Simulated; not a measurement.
## Telling isomers of CH6GeSi+ apart by their spectra

These gas-phase data were calculated for one isomer of CH6GeSi+ at B3LYP-D3(BJ)/def2-SVP (harmonic, unscaled wavenumbers; equilibrium rotational constants with average atomic masses):

| Item | Value |
| --- | --- |
| rotational constants | 19.14, 2.18, 1.981 GHz |
| all wavenumbers above 1500 cm⁻¹ | 3155, 3102, 3020, 2288, 2221, 2181 |

Candidates:

(1) the doublet with the links of `[CH3][GeH][SiH2+]`
(2) the doublet with the links of `C[SiH+][GeH2]`

Question: Which candidate do the data belong to?

Answer: Candidate (2). 2 modes lie between 1900 and 2250 cm⁻¹, one for each Ge–H bond, while (1) has 1.

The same quantities for all candidates:

```
     rotational constants (GHz)         wavenumbers above 1500 cm⁻¹  E above the lowest, B3LYP-D3(BJ)/def2-SVP (kcal/mol)
(1)          14.77, 2.88, 2.448  3177, 3129, 3035, 2323, 2274, 2178                                                   3.1
(2)          19.14, 2.18, 1.981  3155, 3102, 3020, 2288, 2221, 2181                                                   0.0
```

Harmonic stretches to hydrogen usually lie a few per cent above observed fundamentals. Each candidate is one conformer. Open shells are spin-unrestricted. Programs: an electronic-structure code.

Run times: 4 timed runs behind this (inputs of 9 atoms) took 22 to 65 s of wall time each, on 2 threads of Intel Xeon 6975P-C (Granite Rapids). Launch command: `dft run input.yaml --threads 2 --pin off --max-ram 4350MiB --events-out events.jsonl --progress --plain --runs-dir runs`. The hosts were shared, and the program was a development build.
